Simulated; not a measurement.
Results of a calculation; reference values are marked as such.
Exchange energies: the exact (Fock) value of the Kohn-Sham orbitals and density-functional approximations, as 100 (|E| - |E exact|)/|E exact|, negative where the magnitude is too small. Species: Bi4+ [Xe] 4f14 5d10 6s1; As3+ [Ar] 3d10 4s2; Pd [Kr] 4d10. Level of theory: non-relativistic Kohn-Sham, r2SCAN, spin-polarised, spherical densities, point nucleus; meta-GGA in the generalised Kohn-Sham scheme (a radial shooting solver on a logarithmic mesh with Libxc functionals). Every spin shell is full or empty, so the densities are truly spherical. Functionals are evaluated on that one density, not self-consistently.

| functional | Bi4+ | As3+ | Pd |
|---|---|---|---|
| exact (hartree) | -365.182 | -80.5246 | -139.033 |
| LDA | -3.78 | -5.66 | -4.98 |
| B88 | +0.03 | +0.19 | +0.07 |
| PBEsol | -1.81 | -2.49 | -2.29 |
| revPBE | -0.29 | -0.08 | -0.23 |
| RPBE | -0.26 | 0.00 | -0.18 |
| PW91 | +0.01 | +0.14 | +0.04 |
| WC | -0.65 | -0.90 | -0.85 |
| AM05 | -3.59 | -5.15 | -4.62 |
| SOGGA | -1.82 | -2.51 | -2.30 |
| B86b | -0.04 | +0.21 | +0.05 |
| G96 | +0.43 | +0.44 | +0.38 |
| TPSS | -0.47 | +0.05 | -0.20 |
| revTPSS | -0.93 | -0.67 | -0.86 |

Time and hardware: 3 timed runs behind this took 0.14 to 0.22 s of wall time each, on one thread (processor not recorded).
